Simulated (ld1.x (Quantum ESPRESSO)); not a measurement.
carbon: excitation energies, all-electron against TM

carbon (C), norm-conserving Troullier–Martins (Kleinman–Bylander form), made with ld1.x (Quantum ESPRESSO) 7.5 (LDA (PZ), scalar-relativistic). Core [He], reference 2s2 2p2. Waves: 2s (bound): rc 1.00 bohr; 2p (bound): rc 2.85 bohr; 3d channel at 0.35 Ry: rc 2.70 bohr. Local part: the d channel. Core correction: none.

Energies are relative to the spin-unpolarised reference configuration 2s2 2p2; without spin polarisation the order of configurations can differ from experiment. Spin-polarised rows fill each open shell by Hund’s rule, majority spin first. The frozen-core shift is the all-electron ΔE with the core orbitals held at their reference shape minus the fully relaxed ΔE.

```csv
valence configuration,charge,ΔE all-electron (eV),error AE − PS (meV),frozen-core shift (meV)
2s2 2p1,+1,10.988,+125,+0.3
2s2 2p0,+2,35.247,+1016,+4.0
2s1 2p0,+3,83.217,+2014,+23
2s1 2p3,0,8.242,-19,+0.5
2s2 2p1.5,+0.5,4.029,+19,0.0
2s0 2p4,0,16.517,-69,+1.9
2s2 2p2.3,-0.3,-1.199,+2.2,0.0
2s2 2p2 (spin-polarised),0,-1.128,+28,+1.6
2s2 2p1 (spin-polarised),+1,10.591,+125,+1.0
```

Levels in the configuration 2s2 2p1 (spin-polarised):

```tsv
level	all-electron (eV)	pseudo (eV)
2s up	-26.264	-26.174
2p up	-17.782	-17.434
2s down	-24.670	-24.484
```

Run time: the calculation behind this took 3.6 s of wall time on one thread (processor not recorded).
